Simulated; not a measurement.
## Redistribution: C2H7FSi + SiH(SiH3)F2 → C2H10Si2 + SiHF3

Species: C2H7FSi `CC[SiH2]F`, singlet; SiH(SiH3)F2, singlet; C2H10Si2 `CC[SiH2][SiH3]`, singlet; SiHF3 `F[SiH](F)F`, singlet. The partners trade F for SiH3; both sit on Si, so the bond types are kept.

Shapes, held fixed at every level: PBE0-D4/def2-TZVP. Flexible molecules stand in one conformer, not always the lowest. Programs: an electronic-structure code. The zero-point and thermal change to 298 K, harmonic and unscaled (PBE0-D4/def2-TZVP), is +0.1 kJ/mol.

```json
{"level": "PBE-D4/def2-TZVPP", "kind": "GGA", "ΔH(298 K) (kJ/mol)": "-33.5", "less CCSD(T)/CBS estimate": "+3.6"}
{"level": "B3LYP-D4/def2-TZVPP", "kind": "global hybrid", "ΔH(298 K) (kJ/mol)": "-31.2", "less CCSD(T)/CBS estimate": "+5.9"}
{"level": "BHLYP-D4/def2-TZVPP", "kind": "global hybrid", "ΔH(298 K) (kJ/mol)": "-32.6", "less CCSD(T)/CBS estimate": "+4.5"}
{"level": "r2SCAN0-D4/def2-TZVPP", "kind": "global hybrid", "ΔH(298 K) (kJ/mol)": "-38.8", "less CCSD(T)/CBS estimate": "-1.7"}
{"level": "wB97X-V/def2-TZVPP", "kind": "range-separated hybrid", "ΔH(298 K) (kJ/mol)": "-31.1", "less CCSD(T)/CBS estimate": "+6.0"}
{"level": "MP2/def2-TZVPP", "kind": "perturbation theory", "ΔH(298 K) (kJ/mol)": "-40.7", "less CCSD(T)/CBS estimate": "-3.6"}
{"level": "CCSD(T)/def2-SVP", "kind": "coupled cluster or CI", "ΔH(298 K) (kJ/mol)": "-37.6", "less CCSD(T)/CBS estimate": "-0.5"}
{"level": "CCSD(T)/CBS estimate", "kind": "coupled cluster or CI", "ΔH(298 K) (kJ/mol)": "-37.1", "less CCSD(T)/CBS estimate": "0.0"}
```

The highest level, CCSD(T)/CBS estimate, gives ΔH(298 K) = -37.1 kJ/mol; the levels span -40.7 to -31.1. The column of differences is taken from that level and isn't an error. No measured value is set beside it here. The CBS estimate extrapolates MP2 from def2-TZVPP and def2-QZVPP and adds CCSD(T) − MP2 in the triple-zeta set, cores frozen.

Time and hardware: 32 of the runs behind this (inputs of 5 to 14 atoms) took 1.1 s to 3.1 min of wall time each (median 4.7 s), on 2 to 4 threads of AMD EPYC 7R13 or Arm Neoverse V1 (where recorded), plus one NVIDIA H100 GPU for 2 of the runs. Some hosts and some GPUs were shared with other jobs. The program was a development build.
